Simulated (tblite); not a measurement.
Species: C₅H₆F₄Si.
Numbering: `[CH2:1]=[CH:2][Si@@H:3]1[CH2:4][C@:5]1([F:6])[C:7]([F:8])([F:9])[F:10]` (hydrogens: H11, H12 on C1; H13 on C2; H14 on Si3; H15, H16 on C4)

Cartesian coordinates in Å at the GFN2-xTB level; atoms count from 1:
```
atom  x, y, z in Å
C1     2.9131    0.5710   -0.8894
C2     1.6131    0.3071   -0.8578
Si3    0.6999   -0.2350    0.6729
C4    -0.9057   -1.2204    0.5014
C5    -1.1434    0.2487    0.8592
F6    -1.6636    0.4533    2.1184
C7    -1.9042    1.0703   -0.1349
F8    -1.8167    2.3895    0.0981
F9    -3.2153    0.7835   -0.1999
F10   -1.4202    0.8782   -1.3786
H11    3.5366    0.4926   -0.0140
H12    3.4114    0.8774   -1.7951
H13    1.0390    0.4039   -1.7715
H14    1.3442   -0.3143    1.9693
H15   -1.2127   -1.9082    1.2770
H16   -1.2830   -1.5212   -0.4666
```

Computed values, GFN2-xTB/tblite, gas phase, harmonic and unscaled. This tight-binding method is rough: wavenumbers can miss measured ones by several per cent, in bad cases by 10 to 20. Modes of hydrogen on silicon can be 10 to 20 % off. One conformer, not necessarily the lowest.

Harmonic wavenumbers (cm⁻¹): 32.8, 59.7, 92.9, 114.3, 147.3, 192.0, 219.1, 280.6, 310.8, 359.8, 394.1, 455.8, 465.7, 519.9, 526.1, 531.9, 602.3, 660.6, 675.7, 718.9, 801.1, 852.0, 918.3, 926.8, 1009.7, 1015.7, 1030.7, 1055.5, 1061.7, 1066.2, 1187.3, 1242.0, 1264.0, 1407.9, 1413.1, 1648.2, 2384.7, 3037.5, 3062.9, 3079.8, 3092.4, 3114.9.

A = 1768, B = 812.0, C = 684.7 MHz; mass 170.017 u (most abundant isotopes); point group C1, symmetry number 1.

Question: Zero-point energy?

Answer: ½Σν̃ = 21516 cm⁻¹ = 257.39 kJ/mol.

Question: Entropy at 298.15 K, 1 bar (ideal gas, RRHO, classical rotation)?

Answer: Translation 172.91, rotation 126.23, vibration 145.56: S = 444.7 J/(mol K).

Question: And Cp and H(298.15 K) − H(0)?

Answer: Cp = 178.27 J/(mol K), of which vibrations give 145.01 (their classical limit is 42 R = 349.2); H(298.15 K) − H(0) = 32.36 kJ/mol without the zero-point energy, 22.45 from vibrations.

Question: Which modes carry the vibrational entropy at 298.15 K?

Answer: 32.8 cm⁻¹: 23.65; 59.7 cm⁻¹: 18.69; 92.9 cm⁻¹: 15.05; 114.3 cm⁻¹: 13.37; 147.3 cm⁻¹: 11.33; 192.0 cm⁻¹: 9.24 J/(mol K); the other 36 give 54.24 together.

Question: Blend soft modes into free rotors: weight 1/[1 + (100 cm⁻¹/ν̃)⁴] for the oscillator and the rest for a rotor with moment μB/(μ + B), μ = h/(8π²ν), B = 10⁻⁴⁴ kg m². What vibrational entropy results?

Answer: 132.08 J/(mol K) in place of 145.56, which changes −T·S at 298.15 K by +4.02 kJ/mol.

Hindered rotation and anharmonicity are outside this model. Other conformers, if any are populated, would add a mixing term that is left out. The structure is chiral; the term R ln 2 for an equal mix with its mirror image is left out.

Timing: the GFN2-xTB harmonic vibrations run behind this (16 atoms in its input) took 1.1 s of wall time on one thread of Arm Neoverse N1, with a peak memory of 0.18 GiB. The host was shared, so the time is rough.
